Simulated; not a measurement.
Results of a calculation; reference values are marked as such.
Species: Cd+. Configuration: [Kr] 4d9 5s1 6s1 (not the ground configuration). Level of theory: scalar-relativistic Kohn-Sham, exchange-only LDA, spin-polarised, spherical densities, point nucleus; open shells are filled with parallel spins first (spin-orbit coupling, left out, can overturn this in heavy ions) (a radial shooting solver on a logarithmic mesh with Libxc functionals).

Local quantities along the radius. ELF = 1/(1 + alpha^2) is the electron localisation function; alpha = (tau - tau_W)/tau_unif compares the Pauli kinetic energy density with that of the uniform gas (summed over spins). tau is taken from the large components.

```
   r/bohr * ELF (the largest magnitude, 1, reaches the edge; | marks zero)
 0.001432 |                                                      *
 0.001681 |                                                      *
 0.001972 |                                                      *
 0.002296 |                                                      *
 0.002694 |                                                      *
 0.003162 |                                                      *
 0.003681 |                                                      *
  0.00432 |                                                      *
 0.005069 |                                                      *
 0.005949 |                                                      *
 0.006925 |                                                      *
 0.008127 |                                                      *
 0.009537 |                                                      *
   0.0111 |                                                      *
  0.01303 |                                                     *
  0.01529 |                                                     *
   0.0178 |                                                    *
  0.02089 |                                                  *
  0.02451 |                                              *
  0.02854 |                                      *
  0.03349 |                           *
   0.0393 |                   *
  0.04575 |                *
  0.05369 |                   *
    0.063 |                          *
  0.07335 |                                  *
  0.08607 |                                        *
    0.101 |                                         *
   0.1176 |                                     *
    0.138 |                           *
   0.1619 |                  *
     0.19 |                 *
   0.2212 |                        *
   0.2596 |                                   *
   0.3047 |                                         *
   0.3547 |                                         *
   0.4162 |                                 *
   0.4884 |                *
   0.5686 |         *
   0.6673 |                  *
    0.783 |                                   *
   0.9116 |                                         *
     1.07 |                                       *
    1.255 |                                 *
    1.461 |                         *
    1.715 |                  *
    2.013 |             *
    2.343 |            *
     2.75 |        *
    3.227 | *
    3.756 |*
    4.408 |    *
    5.173 |                                       *
     6.07 |                                                     *
    7.067 |                                                      *
    8.293 |                                                      *
    9.732 |                                                      *
    11.33 |                                                      *
     13.3 |                                                      *
     15.6 |                                                      *
```

On this mesh the ELF has minima near r = 0.046, 0.19, 0.57, 3.8 bohr, which separate the shells, and maxima near 0.10 (0.76), 0.30 (0.76), 0.91 (0.76).

Self-consistent cycle (total energy in hartree, residual of the potential): 1: -5582.280058, 4e+00; 2: -5583.684437, 2e+00; 3: -5584.039277, 4e-01; 4: -5584.053156, 1e-01; 5: -5584.056534, 1e-02; 6: -5584.056536, 2e-03; 7: -5584.056518, 2e-04; 8: -5584.056518, 5e-05; 9: -5584.056518, 3e-05; 10: -5584.056518, 1e-05; 11: -5584.056518, 4e-06; 12: -5584.056518, 6e-08; 13: -5584.056518, 4e-08; 14: -5584.056518, 2e-09.

Time and hardware: the calculation behind this needed 0.27 s on one thread (processor not recorded).
